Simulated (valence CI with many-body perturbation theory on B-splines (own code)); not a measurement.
## Ladder of approximations for Ds²⁷⁺

Computed by configuration interaction combined with many-body perturbation theory (CI+MBPT): five valence electrons over a frozen Dirac-Fock core [Xe] 4f14 5d10, radial functions for each j: 7 s, 7 p, 7 d, 7 f, 4 g, 2 h, with the one-electron correlation potential Σ1 (screened to all orders), the two-electron term Σ2, the three-electron term Σ3, Breit, model QED; selected single and double excitations, second order for the rest, scaled by the run's own slope (own B-spline code, finite nucleus).

The last digits are not significant, and no measured levels were compared; by estimate large intervals hold to a few tenths of a per cent, small ones and those within an open d or f shell to about a per cent. Core correlation moves these levels by up to 25000 cm⁻¹, and in measured spectra 5 to 20 % of such shifts remained as error; rates that hang on mixing are uncertain with them. Among the levels kept, up to 390 cm⁻¹ of a level comes from second order outside the variational space, and about a tenth of that is noise between levels of different J, which matters for small intervals. The start configuration was taken from a lighter ion of the sequence.

Each rung adds one term. CI alone is the Dirac-Coulomb CI over the frozen core; QED comes last and gives the full result, which names the levels. Energies are above (5f5/2^4 6s) J=7/2 on the same rung, in cm⁻¹. A blank means that the level has no clear partner on that rung.

Levels are named by their leading jj configuration (3d3/2^4 stands for four electrons in 3d with j = 3/2), which in mixed levels can hold well under half, so a name can repeat and another be missing. Letters in brackets count levels of one name in rising energy.

| Level | CI alone | + Σ1 | + Σ2 | + Σ3 | + Breit | Full |
| --- | --- | --- | --- | --- | --- | --- |
| (5f5/2^3 6s^2) J=9/2 | -15094 | -18108 | -774 | -1063 | 4026 | 9670 |
| (5f5/2^4 6s) J=9/2 | 12216 | 12246 | 13338 | 13143 | 13032 | 13018 |
| (5f5/2^4 6s) J=3/2 | 24274 | 24209 | 23835 | 24128 | 24436 | 24415 |
| (5f5/2^4 6s) J=5/2 | 28263 | 28237 | 28577 | 28742 | 28958 | 28932 |
| (5f5/2^5) J=5/2 |  |  | 33122 | 32901 | 32566 | 29244 |
| (5f5/2^3 6s^2) J=3/2 | 9635 | 6678 | 23121 | 23116 | 28501 | 34141 |
| (5f5/2^3 5f7/2 6s) J=11/2 [a] | 48026 | 49257 | 50908 | 50924 | 49354 | 49568 |
| (5f5/2^3 5f7/2 6s) J=9/2 [a] | 51181 | 52198 | 53581 | 53452 | 52245 | 52409 |
| (5f5/2^3 6s^2) J=5/2 |  |  | 50810 | 49967 | 50814 | 54080 |
| (5f5/2^3 5f7/2 6s) J=1/2 | 56662 | 57810 | 58542 | 58958 | 57937 | 58138 |
| (5f5/2^3 5f7/2 6s) J=7/2 [a] | 59995 | 61063 | 62033 | 62090 | 60953 | 61137 |
| (5f5/2^2 5f7/2 6s^2) J=11/2 | 35770 | 34010 | 52238 | 51946 | 55477 | 61217 |
| (5f5/2^3 5f7/2 6s) J=3/2 [a] | 62645 | 63806 | 64345 | 64665 | 63553 | 63760 |
| (5f5/2^3 5f7/2 6s) J=13/2 [a] | 64830 | 66199 | 67075 | 66982 | 65047 | 65278 |
| (5f5/2^3 5f7/2 6s) J=5/2 [a] | 65888 | 67039 | 67478 | 67690 | 66511 | 66709 |
| (5f5/2^4 6s) J=1/2 | 68087 | 68232 | 66939 | 67172 | 67518 | 67516 |
| (5f5/2^3 5f7/2 6s) J=9/2 [b] | 69245 | 70367 | 72551 | 72265 | 70941 | 71099 |
| (5f5/2^3 5f7/2 6s) J=15/2 [a] | 72472 | 73752 | 73858 | 73678 | 71659 | 71866 |
| (5f5/2^3 5f7/2 6s) J=7/2 [b] | 70405 | 71628 | 72624 | 72970 | 71748 | 71960 |

**Question.** How does the ionisation energy move along the ladder, and which term matters most?

**Answer.** CI alone 708.03, + Σ1 711.25, + Σ2 712.67, + Σ3 712.42, + Breit 711.56, + QED 710.95 eV. The largest step is Σ1, 3.22 eV.

Run time: the calculation behind this took 23 min of wall time on one thread of Intel Xeon at 2.3 GHz. The host was shared, so the time is rough.
